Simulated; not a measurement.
One change: `[CH3][AlH][O][SiH2]O` becomes `B[O][AlH][CH3]`.

PBE0-D4/def2-TZVP geometries, multiplicity 1. Each molecule was computed in one conformer, which needn't be the lowest.

| property | `[CH3][AlH][O][SiH2]O` |
| --- | --- |
| size of the dipole moment (ωB97M-V/def2-TZVPP) / D | 1.54 |
| HOMO–LUMO gap (PBE0/def2-TZVPP) / eV | 7.30 |
| ideal-gas entropy at 298 K and 1 bar (rigid rotor, harmonic PBE0-D4/def2-TZVP) / J/(mol·K) | 420 |
| LUMO energy (ωB97M-V/def2-TZVPP) / eV | 0.86 |
| HOMO–LUMO gap (PBE/def2-TZVPP) / eV | 5.21 |
| size of the dipole moment (PBE/def2-TZVPP) / D | 1.49 |

Task: Give the same properties after the change, and the shifts. (An estimate is asked.)

Result: The calculation gave: 
```tsv
property	`B[O][AlH][CH3]`	shift
size of the dipole moment (ωB97M-V/def2-TZVPP) / D	1.66	0.12
HOMO–LUMO gap (PBE0/def2-TZVPP) / eV	7.09	-0.21
ideal-gas entropy at 298 K and 1 bar (rigid rotor, harmonic PBE0-D4/def2-TZVP) / J/(mol·K)	350	-70
LUMO energy (ωB97M-V/def2-TZVPP) / eV	0.80	-0.06
HOMO–LUMO gap (PBE/def2-TZVPP) / eV	4.89	-0.32
size of the dipole moment (PBE/def2-TZVPP) / D	1.75	0.26
```

With PBE0 the HOMO rises by 0.15 eV and the LUMO falls by 0.07 eV, so the gap narrows by about 0.22 eV. PBE moves the HOMO by 0.23 eV and ωB97M-V by 0.02 eV. The zero-point energy changes by -29.2 kJ/mol with -6 modes. Dipoles are sizes alone; their direction can turn. Modes under 60 cm⁻¹, often nearly free rotors, make the harmonic entropy too high.

Wall times of runs on species here (10 to 12 atoms): PBE0-D4/def2-TZVPP single point (2 runs), 2.8 to 3.3 s each; B97M-V/def2-TZVPP single point (2 runs), 8.5 to 12 s each; wB97M-V/def2-TZVPP single point (2 runs), 11 to 14 s each; PBE0-D4/def2-TZVP relaxation (2 runs), 1.7 to 2.5 min each; PBE0-D4/def2-TZVP vibrational analysis (2 runs), 2.2 to 2.3 min each. They ran on 2 to 4 threads of Arm Neoverse V1 or Arm Neoverse V2. The hosts were shared, and the program was a development build.
